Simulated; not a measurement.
A set of 12 reactions (isomerisation), with CCSD(T)/CBS values in kJ/mol:

```csv
reaction,ΔE
`OC1COB1F` → `B/C(O)=C(\O)F`,304.4
`[F][Al]1[NH]C[S]1` → `F[CH]1[NH][Al]1[SH]`,341.6
`O[SiH]1C=C1` → `O=C1C[SiH2]1`,171.4
`[SiH3]C1BN1` → `NB1C[SiH2]1`,-80.1
`O=CC(O)[SiH2]O` → `CO[SiH](O)C=O`,-94.3
`OC1(F)CC1` → `C=CC(O)F`,-39.1
`C=CBC[SiH3]` → `BC(=C)C[SiH3]`,54.6
`S[SiH2][GaH2]` → `[SiH3][GaH][SH]`,-58.8
`C[SiH2]B(O)O` → `B[SiH](O)OC`,176.1
`O[SiH](O)S[SiH3]` → `O[SiH2][SiH](O)S`,97.9
`C/C(Br)=[CH]\[AlH2]` → `C/C=[C](\[AlH2])Br`,7.3
`C[O][GaH2]` → `O[CH2][GaH2]`,99.2
```

Isolated molecules relaxed with PBE0-D4/def2-TZVP; ΔE leaves out vibrations. CCSD(T)/CBS is the MP2 limit (def2-TZVPP, def2-QZVPP) plus CCSD(T) − MP2 in def2-TZVPP, frozen cores. Double bonds are as drawn, so ΔE can hold a change between cis and trans. Functionals use def2-TZVPP. B3LYP here is the variant with VWN-RPA as its local correlation; programs differ in this. For Br, Ga outer-core shells are correlated without core-valence functions, which leaves a few kJ/mol of doubt a bond. Scalar relativity is left out up to krypton. Each species was taken in one conformer, which may not be the lowest.

(1) Give the mean, mean absolute and largest difference (level minus CCSD(T)/CBS, kJ/mol) for: PBE-D4, r2SCAN-D4, B3LYP-D4, ωB97X-V, PBE, r2SCAN, PBE0, B3LYP, HF/def2-TZVPP, MP2/def2-TZVPP, HF/def2-QZVPP, HF/CBS(def2), MP2/CBS(def2), CCSD/CBS(def2). (Estimate.)

The largest T1 diagnostic in the set is 0.017, for `O=C1C[SiH2]1` (customary mark 0.02).

CCSD(T)/CBS is a level of theory with its own doubt, and the functionals carry their triple-zeta basis error, so these figures describe this set and don't rank the functionals.

## Answers

(1) The calculation gave: 
```tsv
level	mean	mean absolute	largest
PBE-D4	-6.1	17.3	-44.2
r2SCAN-D4	-2.2	11.2	-30.2
B3LYP-D4	-5.6	7.2	-26.7
ωB97X-V	-0.7	6.0	18.2
PBE	-6.6	17.5	-44.5
r2SCAN	-2.2	11.3	-30.0
PBE0	-1.9	11.5	-24.2
B3LYP	-6.4	7.4	-26.0
HF/def2-TZVPP	-1.7	9.7	-32.7
MP2/def2-TZVPP	4.6	5.0	10.2
HF/def2-QZVPP	-1.3	10.4	-34.4
HF/CBS(def2)	-1.3	10.5	-34.7
MP2/CBS(def2)	5.4	5.7	14.9
CCSD/CBS(def2)	0.7	2.6	7.3
```

Wall-clock times of runs on species here (8 to 14 atoms): PBE-D4/def2-TZVPP single point (24 runs), 1.1 to 3.9 s each; B3LYP-D4/def2-TZVPP single point (24 runs), 2.1 to 7 s each; r2SCAN-D4/def2-TZVPP single point (24 runs), 1.9 to 8 s each; MP2/def2-QZVPP single point (24 runs), 9.5 to 38 s each; PBE0-D4/def2-TZVP relaxation (24 runs), 12 s to 2.2 min each; PBE0-D4/def2-TZVP vibrational analysis (12 runs), 56 s to 3.2 min each. They ran on 2 to 4 threads of various AMD EPYC, Arm Neoverse and Intel Xeon processors (where recorded). Some hosts were shared, and the program was a development build.
